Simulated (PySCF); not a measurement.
Screening by computed properties: pick the candidate that meets the target.

All species are isolated and taken at one optimised geometry, non-relativistic unless stated. Electronic properties by PySCF.

The conformers computed, where there is a choice (atom-mapped SMILES and torsion angles):
- `[CH2-:1][CH:2][O:3][SiH2:4][CH2:5][CH2:6][CH3:7]`: C1–C2–O3–Si4 152°, C2–O3–Si4–C5 165°, O3–Si4–C5–C6 -107°, Si4–C5–C6–C7 -179°
- `[CH2+:1][CH:2][O:3][SiH2:4][CH2:5][CH2:6][CH3:7]`: C1–C2–O3–Si4 -5°, C2–O3–Si4–C5 -102°, O3–Si4–C5–C6 -174°, Si4–C5–C6–C7 180°
- `[CH3:1][C:2]#[C:3][Si@@H:4]([CH:5][SiH3:6])[CH2:7][F:8]`: C3–Si4–C5–Si6 176°, C3–Si4–C7–F8 180°
- `[H]/[N:4]=[C:3]/[C@:2]1([CH3:1])[CH2:5][O:6]1`: C1–C2–C3–N4 27°
- `[CH2:1]=[C:2]([CH3:3])[NH:4][C:5]=[O:6]`: C1–C2–N4–C5 180°, C2–N4–C5–O6 180°

Question: Wanted: smallest rotational constant between 0.74 GHz and 2 GHz (GFN2-xTB) and isotropic g value below 2.0026 (unrestricted B3LYP/pcH-1, mean-field spin–orbit), at GFN2-xTB geometries. Which candidate meets both?
A. `[CH2-][CH]O[SiH2]CCC` [radical]
B. `[CH2+][CH]O[SiH2]CCC` [radical]
C. `C=C(C)N[C]=O` [radical]
D. `CC#C[Si@H](CF)[CH][SiH3]` [radical]
E. `[H]/N=[C]/[C@]1(C)CO1` [radical]

Answer: C. Computed values:
| species | smallest rotational constant | isotropic g value |
| --- | --- | --- |
| CC#C[Si@H](CF)[CH][SiH3] [radical] | 0.503 GHz | 2.00268 |
| [CH2-][CH]O[SiH2]CCC [radical] | 0.709 GHz | 2.00258 |
| [CH2+][CH]O[SiH2]CCC [radical] | 0.778 GHz | 2.00434 |
| C=C(C)N[C]=O [radical] | 1.805 GHz | 2.00173 |
| [H]/N=[C]/[C@]1(C)CO1 [radical] | 2.476 GHz | 2.00135 |

Timing: 5 timed runs behind this (inputs of 12 to 19 atoms) took 29 s to 3 min of wall time each (median 1.7 min), on one thread of various Arm Neoverse processors. The hosts were shared with other jobs, which can slow a run.
